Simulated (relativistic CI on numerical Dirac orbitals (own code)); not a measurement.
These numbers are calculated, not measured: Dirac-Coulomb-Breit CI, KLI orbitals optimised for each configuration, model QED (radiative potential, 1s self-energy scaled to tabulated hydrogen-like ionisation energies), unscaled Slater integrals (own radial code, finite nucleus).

Configuration list (outside the closed core [Ar] 3d10): 4s2 4p6 4d10 4f13, 4s2 4p6 4d9 4f14, 4s2 4p6 4d10 4f12 5s, 4s2 4p6 4d10 4f11 5s2, 4s2 4p6 4d10 4f12 5p, 4s2 4p6 4d10 4f11 5s 5p, 4s2 4p5 4d10 4f14, 4s2 4p6 4d10 4f12 5d, 4s2 4p6 4d10 4f11 5p2, 4s2 4p6 4d10 4f11 5s 5d, 4s2 4p6 4d9 4f13 5s, 4s2 4p6 4d9 4f12 5s2, 4s 4p6 4d10 4f14, 4s2 4p6 4d10 4f11 5p 5d, 4s2 4p6 4d10 4f12 5f, 4s2 4p6 4d8 4f14 5s, 4s2 4p6 4d9 4f12 5s 5p, 4s2 4p6 4d9 4f13 5p, 4s2 4p6 4d10 4f12 6s, 4s2 4p6 4d10 4f11 5d2, 4s2 4p6 4d10 4f12 5g, 4s2 4p6 4d8 4f14 5p, 4s2 4p6 4d9 4f12 5p2, 4s2 4p6 4d10 4f12 6p, 4s2 4p6 4d8 4f13 5s2, 4s2 4p6 4d9 4f13 5d, 4s2 4p5 4d10 4f12 5s2, 4s2 4p6 4d10 4f12 6d, 4s2 4p6 4d8 4f14 5d, 4s2 4p5 4d10 4f13 5s, 4s2 4p5 4d9 4f14 5s, 4s2 4p6 4d10 4f12 7s, 4s2 4p6 4d9 4f13 6s. Levels of other configurations are missing.

At this charge energies of transitions that change n are usually good to better than 1 %, and those within a shell (Δn = 0) to a few per cent.

Outline of the computed level scheme of Cf XL. Lowest level of each configuration: 4s2 4p6 4d10 4f13 2F°_7/2 at 0.000 eV; 4s2 4p6 4d10 4f12 5s 4H_13/2 at 249.934 eV; 4s2 4p6 4d10 4f12 5p 4G°_11/2 at 332.261 eV.

Some strong electric-dipole decays among the lowest 45 levels: 4s2 4p6 4d10 4f12 5p 2H°_11/2 → 4s2 4p6 4d10 4f12 5s 2I_13/2 (4.0e+10 s⁻¹); 4s2 4p6 4d10 4f12 5p 2F°_7/2 → 4s2 4p6 4d10 4f12 5s 4F_9/2 (4.0e+10 s⁻¹); 4s2 4p6 4d10 4f12 5p 4G°_11/2 → 4s2 4p6 4d10 4f12 5s 4H_13/2 (3.9e+10 s⁻¹); 4s2 4p6 4d10 4f12 5p 4G°_9/2 → 4s2 4p6 4d10 4f12 5s 4H_11/2 (3.5e+10 s⁻¹); 4s2 4p6 4d10 4f12 5p 2K°_13/2 → 4s2 4p6 4d10 4f12 5s 2I_11/2 (3.5e+10 s⁻¹); 4s2 4p6 4d10 4f12 5p 2I°_13/2 → 4s2 4p6 4d10 4f12 5s 2H_11/2 (3.3e+10 s⁻¹); 4s2 4p6 4d10 4f12 5p 2G°_9/2 → 4s2 4p6 4d10 4f12 5s 2F_7/2 (3.1e+10 s⁻¹); 4s2 4p6 4d10 4f12 5p 4I°_11/2 → 4s2 4p6 4d10 4f12 5s 4H_9/2 (3.0e+10 s⁻¹).

LS names give the leading component of a level, which can be under half, so a name can repeat, a term be missing and a line seem to break the LS rules.

Cost: the run behind this took 13 s of wall time on one thread (processor not recorded).
